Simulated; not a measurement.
Computed order of ionisation of seaborgium. At each step one electron was removed from each of the four highest sub-shells of the ion before, moves of one valence electron (up to charge 6) and the configuration listed by NIST were tried, and the lowest configuration was kept. All-electron calculation, Dirac Kohn-Sham, relativistic LDA (MacDonald-Vosko exchange, VWN5 correlation), spin-unpolarised, spherical densities, finite nucleus; Fermi nuclear charge, rms radius of each element as measured or else 0.836 A^(1/3) + 0.57 fm. Program: a radial shooting solver on a logarithmic mesh with Libxc functionals. Sub-shells are occupied by j as written (lower j first in brackets).

| species | lowest configuration found | NIST configuration | margin to the next tried (eV) | IE (eV) | NIST IE (eV) | kind |
|---|---|---|---|---|---|---|
| Sg14+ | [Hg] 5f(5/2: 6, 7/2: 4) 6p(1/2: 2, 3/2: 0) | differs (not computed) | 4.590 | 285.59 | 306 | theory |
| Sg15+ | [Hg] 5f(5/2: 6, 7/2: 3) 6p(1/2: 2, 3/2: 0) | differs (not computed) | 4.750 | 313.12 | 339 | theory |
| Sg16+ | [Hg] 5f(5/2: 6, 7/2: 2) 6p(1/2: 2, 3/2: 0) | - | 4.912 | 341.31 | - |  |
| Sg17+ | [Hg] 5f(5/2: 6, 7/2: 1) 6p(1/2: 2, 3/2: 0) | - | 4.186 | 370.15 | - |  |
| Sg18+ | [Hg] 5f(5/2: 6, 7/2: 0) 6p(1/2: 2, 3/2: 0) | - | 0.011 | 395.29 | - |  |
| Sg19+ | [Hg] 5f(5/2: 6, 7/2: 0) 6p(1/2: 1, 3/2: 0) | - | 9.740 | 418.22 | - |  |
| Sg20+ | [Hg] 5f(5/2: 6, 7/2: 0) | - | 12.468 | 456.68 | - |  |
| Sg21+ | [Hg] 5f(5/2: 5, 7/2: 0) | - | 22.852 | 487.98 | - |  |
| Sg22+ | [Hg] 5f(5/2: 4, 7/2: 0) | - | 18.491 | 519.86 | - |  |
| Sg23+ | [Hg] 5f(5/2: 3, 7/2: 0) | - | 13.959 | 552.32 | - |  |
| Sg24+ | [Hg] 5f(5/2: 2, 7/2: 0) | - | 9.261 | 585.34 | - |  |
| Sg25+ | [Hg] 5f(5/2: 1, 7/2: 0) | - | 4.399 | 618.29 | - |  |
| Sg26+ | [Xe] 4f14 5d10 5f(5/2: 1, 7/2: 0) 6s1 | - | 0.625 | 643.83 | - |  |
| Sg27+ | [Xe] 4f14 5d10 5f(5/2: 1, 7/2: 0) | - | 4.016 | 677.01 | - |  |

Reference values: NIST Atomic Spectra Database (exp. = measured, semi-emp. = semi-empirical, theory = theoretical value adopted there). Spin polarisation and multiplet splitting are left out, so open shells lie too high by an amount that depends on their filling.

Beside tabulated values, note that spin-unpolarised runs miss the spin-polarisation part of the exchange energy of open shells.

Cost: 15 timed runs behind this took 0.2 to 0.24 s of wall time each (median 0.23 s), on one thread (processor not recorded).
